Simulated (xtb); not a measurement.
C$_{3}$H$_{9}$O$_{3}$Si, charge -1, singlet, from a rough starting geometry (a state made from the parent by changing its charge); xtb with GFN2-xTB.

Here is a job for xtb.
```
$ xtb mol.xyz --gfn 2 --chrg -1 --opt vtight --json

# file mol.xyz
16

C      2.33722891    -0.93607152     0.23772131
O      1.44104414    -0.01971175     0.55927698
Si    -0.00385361     0.19862455    -0.36473700
C     -0.06066121     2.13582276    -0.41664287
O     -0.10866971    -0.60663907    -1.62212231
O     -1.25142688    -0.11327447     0.80556664
C     -2.24674298    -0.97443936     0.48382756
H      2.45302671    -1.69546485     0.99026433
H      2.04058938    -1.49036455    -0.72097125
H      3.28735433    -0.44725207    -0.00053654
H     -1.03140877     2.46455219    -0.75972523
H      0.64752445     2.45623035    -1.10769154
H      0.09813156     2.60720976     0.54809476
H     -2.23730929    -1.84031421     1.18159488
H     -3.18692262    -0.51623990     0.64956999
H     -2.18986149    -1.29473059    -0.50201950
```

It wrote (shortened):

```
   ID    Z sym.   atoms
    1    6 C      1, 4, 7
    2    8 O      2, 5, 6
    3   14 Si     3
    4    1 H      8-16

           -------------------------------------------------
          |                Calculation Setup                |
           -------------------------------------------------

           -------------------------------------------------
          |                 G F N 2 - x T B                 |
           -------------------------------------------------

          ...................................................
          :                      SETUP                      :
          :.................................................:
          :  # basis functions                  43          :
          :  # atomic orbitals                  42          :
          :  # shells                           24          :
          :  # electrons                        44          :
          :  max. iterations                   250          :
          :  Hamiltonian                  GFN2-xTB          :
          :  restarted?                      false          :
          :  GBSA solvation                  false          :
          :  PC potential                    false          :
          :  electronic temp.          300.0000000     K    :
          :  accuracy                    1.0000000          :
          :  -> integral cutoff          0.2500000E+02      :
          :  -> integral neglect         0.1000000E-07      :
          :  -> SCF convergence          0.1000000E-05 Eh   :
          :  -> wf. convergence          0.1000000E-03 e    :
          :  Broyden damping             0.4000000          :
          :  net charge                         -1          :
          :  unpaired electrons                  0          :
          ...................................................

 iter      E             dE          RMSdq      gap      omega  full diag
   1    -25.4008680 -0.254009E+02  0.747E+00    9.15       0.0  T
   2    -25.5087132 -0.107845E+00  0.553E+00    8.56       1.0  T
   3    -25.5089879 -0.274692E-03  0.269E+00    9.04       1.0  T
   4    -25.5019543  0.703358E-02  0.128E+00    8.36       1.0  T
   5    -25.5159072 -0.139529E-01  0.427E-01    8.70       1.0  T
   6    -25.5160245 -0.117280E-03  0.997E-02    8.72       1.0  T
   7    -25.5160237  0.812789E-06  0.300E-02    8.72       1.0  T
   8    -25.5160275 -0.383417E-05  0.140E-02    8.73       1.8  T
   9    -25.5160277 -0.139453E-06  0.756E-03    8.73       3.3  T
  10    -25.5160277 -0.540181E-07  0.313E-03    8.73       8.0  T
  11    -25.5160278 -0.654632E-07  0.108E-03    8.73      23.2  T
  12    -25.5160278 -0.397847E-09  0.192E-04    8.73     130.1  T
  13    -25.5160278 -0.276117E-10  0.565E-05    8.73     442.6  T

   *** convergence criteria satisfied after 13 iterations ***

         :::::::::::::::::::::::::::::::::::::::::::::::::::::
         ::                     SUMMARY                     ::
         :::::::::::::::::::::::::::::::::::::::::::::::::::::
         :: total energy             -25.262865599272 Eh    ::
         :: gradient norm              0.144727307805 Eh/a0 ::
         :: HOMO-LUMO gap              8.730444152168 eV    ::
         ::.................................................::
         :: SCC energy               -25.515987704992 Eh    ::
         :: -> isotropic ES            0.210872067684 Eh    ::
         :: -> anisotropic ES          0.007352686452 Eh    ::
         :: -> anisotropic XC         -0.009625317221 Eh    ::
         :: -> dispersion             -0.011140924500 Eh    ::
         :: repulsion energy           0.253122105720 Eh    ::
         :: add. restraining           0.000000000000 Eh    ::
         :: total charge              -1.000000000000 e     ::
         :::::::::::::::::::::::::::::::::::::::::::::::::::::

      -----------------------------------------------------------
     |                   =====================                   |
[...]
 * total energy  :   -25.2783825 Eh     change       -0.1125915E-04 Eh
 * total energy  :   -25.2783915 Eh     change       -0.9002144E-05 Eh
 * total energy  :   -25.2783953 Eh     change       -0.3785371E-05 Eh
 * total energy  :   -25.2783967 Eh     change       -0.1398103E-05 Eh
 * total energy  :   -25.2783978 Eh     change       -0.1126944E-05 Eh
 * total energy  :   -25.2783990 Eh     change       -0.1177363E-05 Eh
 * total energy  :   -25.2783997 Eh     change       -0.7318803E-06 Eh
 * total energy  :   -25.2784007 Eh     change       -0.9919027E-06 Eh
 * total energy  :   -25.2784015 Eh     change       -0.8033905E-06 Eh
 * total energy  :   -25.2784019 Eh     change       -0.3280533E-06 Eh
 * total energy  :   -25.2784021 Eh     change       -0.2129990E-06 Eh
 * total energy  :   -25.2784021 Eh     change       -0.7082657E-07 Eh
   *** GEOMETRY OPTIMIZATION CONVERGED AFTER 46 ITERATIONS ***
         :: total energy             -25.278402150142 Eh    ::
[...]
        32                          0.3451716               9.3926
        33                          0.3613159               9.8319
       ...                                ...                  ...
        42                          1.1415526              31.0632
      -------------------------------------------------------------
                  HL-Gap            0.3221812 Eh            8.7670 eV
             Fermi-level           -0.0334532 Eh           -0.9103 eV

     #   Z          covCN         q      C6AA      α(0)
     1   6 C        3.749     0.077    19.349     6.273
     2   8 O        1.620    -0.439    21.648     6.280
     3  14 Si       3.423     0.597   102.392    19.821
     4   6 C        3.647    -0.180    24.402     7.098
     5   8 O        0.771    -0.576    25.583     6.779
     6   8 O        1.619    -0.439    21.631     6.277
     7   6 C        3.741     0.079    19.338     6.274
     8   1 H        0.923    -0.009     3.220     2.806
     9   1 H        0.924     0.003     3.001     2.709
    10   1 H        0.923    -0.011     3.260     2.824
    11   1 H        0.925    -0.042     3.907     3.091
    12   1 H        0.925    -0.025     3.528     2.937
    13   1 H        0.925    -0.012     3.273     2.829
    14   1 H        0.923    -0.009     3.213     2.803
    15   1 H        0.923    -0.020     3.427     2.895
    16   1 H        0.924     0.005     2.975     2.697

 Mol. C6AA /au·bohr⁶  :       2924.061697
 Mol. C8AA /au·bohr⁸  :      77019.991382
 Mol. α(0) /au        :         84.394139

Wiberg/Mayer (AO) data.
largest (>0.10) Wiberg bond orders for each atom

 ---------------------------------------------------------------------------
     #   Z sym  total        # sym  WBO       # sym  WBO       # sym  WBO
 ---------------------------------------------------------------------------
     1   6 C    3.977 --     2 O    1.051     9 H    0.988     8 H    0.982
                            10 H    0.980
     2   8 O    2.094 --     1 C    1.051     3 Si   0.876
     3  14 Si   4.320 --     5 O    1.873     2 O    0.876     6 O    0.866
                             4 C    0.791
     4   6 C    3.946 --    11 H    1.012    12 H    1.008    13 H    1.001
                             3 Si   0.791
     5   8 O    2.039 --     3 Si   1.873
     6   8 O    2.092 --     7 C    1.055     3 Si   0.866
     7   6 C    3.978 --     6 O    1.055    16 H    0.985    15 H    0.981
                            14 H    0.980
     8   1 H    1.000 --     1 C    0.982
     9   1 H    1.000 --     1 C    0.988
    10   1 H    1.000 --     1 C    0.980
    11   1 H    0.998 --     4 C    1.012
    12   1 H    0.999 --     4 C    1.008
    13   1 H    1.000 --     4 C    1.001
    14   1 H    1.000 --     7 C    0.980
    15   1 H    1.000 --     7 C    0.981
    16   1 H    1.000 --     7 C    0.985
 ---------------------------------------------------------------------------

Topologies differ in total number of bonds
Writing topology from bond orders to xtbtopo.mol

molecular dipole:
                 x           y           z       tot (Debye)
 q only:       -0.254      -0.110       0.786
   full:       -0.375       0.169       1.412       3.739
molecular quadrupole (traceless):
                xx          xy          yy          xz          yz          zz
 q only:        2.517      -0.475       0.793      -0.215      -1.269      -3.309
  q+dip:        2.075      -0.669       2.588      -0.311      -1.716      -4.662
   full:        5.234      -1.553       2.652      -0.520      -3.169      -7.886

optimized geometry written to: xtbopt.xyz

           -------------------------------------------------
          | TOTAL ENERGY              -25.278402150142 Eh   |
          | GRADIENT NORM               0.000096951279 Eh/α |
          | HOMO-LUMO GAP               8.766997250734 eV   |
           -------------------------------------------------

normal termination of xtb
```
